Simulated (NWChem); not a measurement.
# CH5AlCl2O; SMILES of its parts O.[CH3][Al]([Cl])[Cl]

```xyz
10

Al    -0.3609    -0.1213     0.0000
Cl     0.7904    -0.3413     1.7999
Cl     0.7904    -0.3413    -1.7999
C     -2.2314    -0.6228     0.0000
H     -2.7561    -0.2447     0.8921
H     -2.7561    -0.2447    -0.8921
H     -2.3370    -1.7201     0.0000
O     -0.2003     1.8655     0.0000
H      0.3298     2.1007    -0.7798
H      0.3298     2.1007     0.7798
```
Atoms are numbered in this order, from 1.

Program: NWChem. Pople sets run with spherical d functions. Geometry: optimised at PBE0/def2-SVP. Vertical excitations in the gas phase.

Q: Predict the results for BHandHLYP/6-31+G*, full TDDFT. Quantities: lowest excitation, singlet (eV); oscillator strength of that lowest state; orbital gap (eV).

A: The lowest excitation, singlet (eV) is 7.09. The oscillator strength of that lowest state is 0.131 and the orbital gap (eV) is 9.03.
